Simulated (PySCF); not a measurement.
Atoms are numbered as in `[F:1][Si:2]([F:3])([F:4])[O:5][CH2:6][CH2:7][SiH3:8]`; H(Xn) means a hydrogen on atom n.

Level of theory: GFN2-xTB structure, σ from GIAO-PBE0/pcSseg-1, in PySCF (a single conformation, equivalent nuclei averaged, relativity neglected, in vacuum).

Q: List the cross peaks expected in HSQC, COSY and HMBC spectra.

A: 

HSQC (one-bond C–H):
```csv
δH,δC
4.24 (H(C6)),67.0 (C6)
1.39 (H(C7)),15.6 (C7)
```

COSY cross peaks (H two or three bonds apart, from the bond graph; peaks can be absent where the dihedral angle is near 90°):
```csv
δH,δH
4.24 (H(C6)),1.39 (H(C7))
3.80 (H(Si8)),1.39 (H(C7))
```

HMBC (two and three bonds, from the bond graph):
```csv
δH,δC
4.24 (H(C6)),15.6 (C7)
3.80 (H(Si8)),"67.0 (C6), 15.6 (C7)"
1.39 (H(C7)),67.0 (C6)
```

References, each an isolated molecule treated in the same way: $^{1}$H and $^{13}$C against TMS.

Shifts are as computed. Against solution values, carbons near 30 ppm lie about +3 ppm off and those near 130 ppm about +5 ppm. Of 1211 compounds with measured shifts, 218 miss one by over three times the rms of a fit or turn the order of signals round; such compounds aren't used in these exercises.

Run time: the PBE0/pcSseg-1 NMR shielding run behind this (15 atoms in its input) took 34 s on one thread of Intel Xeon Platinum 8259CL, with a peak memory of 0.82 GiB. The host was shared with other jobs, which can slow a run.
